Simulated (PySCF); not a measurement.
Ga(Cl)2(OH)(NH3) (Cl₂GaH₄NO), SMILES N.[OH][Ga]([Cl])[Cl] (of its parts, which are bonded in the computed structure), neutral, multiplicity 1. Geometry optimised at PBE-D3(BJ)/def2-SVP. The structure was generated by enumeration; whether it is a known compound was not checked. The values are those of a single conformer.

Computed with PBE-D3(BJ)/def2-SVP (PySCF).

Harmonic wavenumbers (cm⁻¹): 96, 109, 124, 147, 156, 174, 205, 365, 397, 407, 628, 629, 665, 809, 1137, 1559, 1561, 3375, 3507, 3515, 3758. Rotational constants (GHz): 2.268, 1.572, 1.294; symmetry number 1.

Question: Work out the zero-point energy and the ideal-gas rigid-rotor harmonic-oscillator thermochemistry at 298.15 K and 1 atm.

Answer: ZPE = ½ Σ hcν = ½ × 23325 cm⁻¹ = 139.51 kJ/mol. H − E(el) = 165.36 kJ/mol. Entropy in J/(mol K): translation 173.14, rotation 119.80, vibration 100.73, total 393.67. G − E(el) = 47.99 kJ/mol. Cp = 123.87 J/(mol K). Modes under 150 cm⁻¹ make the vibrational entropy uncertain.
